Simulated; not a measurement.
**Energy profile**

The step: C₂H₇GaO ([CH3][O][GaH][CH3]) → CH₂O ([CH2][O]) + CH₄ + GaH; bonds formed: C2–H5; bonds broken: Ga1–C2, Ga1–O3, C4–H5 (atoms numbered as in the saddle structure below).

Ga1  (-0.591, -0.560, 1.688)
C2  (1.477, -0.127, -0.166)
O3  (-1.621, 0.097, 0.298)
C4  (-1.077, 0.460, -0.849)
H5  (0.217, 0.194, -0.585)
H6  (-1.521, -0.924, 2.962)
H7  (1.941, 0.482, 0.602)
H8  (1.822, 0.201, -1.149)
H9  (1.725, -1.174, -0.027)
H10  (-1.295, -0.182, -1.710)
H11  (-1.075, 1.534, -1.063)
(Å)

Electronic energies by CCSD(T) at an estimated basis limit (MP2 extrapolated from triple and quadruple zeta, plus CCSD(T) − MP2 in triple zeta), on PBE0-D4/def2-TZVP structures; C2H7GaO, closed shell; no counterpoise correction. Computed with an electronic-structure code (basis: def2-TZVPP and def2-QZVPP); correlated methods freeze the cores. Filled d shells of the heavier atoms are correlated. The def2 sets are not built for correlating such inner shells, so the correlated values are less sure here. Extrapolation: Hartree–Fock as exp(−7.88 √X), correlation as X^−2.97.

Give the profile in eV, counted from the start structure. (To be estimated.)

Computed:
```json
{"point": "start structure", "eV": "0.000"}
{"point": "saddle", "eV": "3.680"}
{"point": "end structure", "eV": "2.097"}
{"point": "separated: GaH (Ga1, H6; singlet) + CH4 (C2, H5, H7, H8, H9; singlet) + CH2O (linked as [CH2][O]; O3, C4, H10, H11; singlet)", "eV": "2.407"}
```

T1 diagnostic: at most 0.020. The restricted Hartree–Fock reference is unstable towards an unrestricted one at one or more of these structures. A large double-excitation amplitude points to some diradical character; no triplet was computed. The start structure is not quite a true minimum (one mode of 31i cm⁻¹).

For scale, one of the runs: CCSD(T)/def2-TZVPP, 239 basis functions, launched by `dft run in.yaml --threads 4 --pin off --events-out ev --progress --plain --max-ram 9574MiB`. Hardware: 4 CPU threads of an Intel Xeon Platinum 8375C, shared host. Wall time 110 s; peak host memory 4.7 GiB.
